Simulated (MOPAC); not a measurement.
Protons, H atoms and electrons added to or taken from CCO. Isolated molecules, 0 K electronic values unless said otherwise. One relaxed conformer stands for each flexible species; it need not be the lowest. Strings in code marks are SMILES.

Quantity: vertical detachment energy (energy after one electron is removed minus that of the parent at the parent's geometry), in eV. Levels without diffuse functions put anions too high.

Case: `C[CH-]O` (C–C–O–H torsion 120°) (not the most acidic site). Geometry of `O[CH-]C` (charge -1, multiplicity 1, Å):

```xyz
8

C     -0.8513    -0.0380    -0.1930
C      0.3992     0.2145     0.6325
O      1.5746    -0.0451    -0.2810
H     -1.0437     0.7597    -0.9229
H     -0.8410    -0.9929    -0.7805
H     -1.7240    -0.0760     0.4745
H      0.4562    -0.6164     1.3582
H      2.0300     0.7943    -0.2877
```

### Question
What is the computed vertical detachment energy (energy after one electron is removed minus that of the parent at the parent's geometry) (minus the HOMO energy of AM1 // B3LYP-D3(BJ)/def2-TZVPD (MOPAC))?

### Answer
0.78 eV.
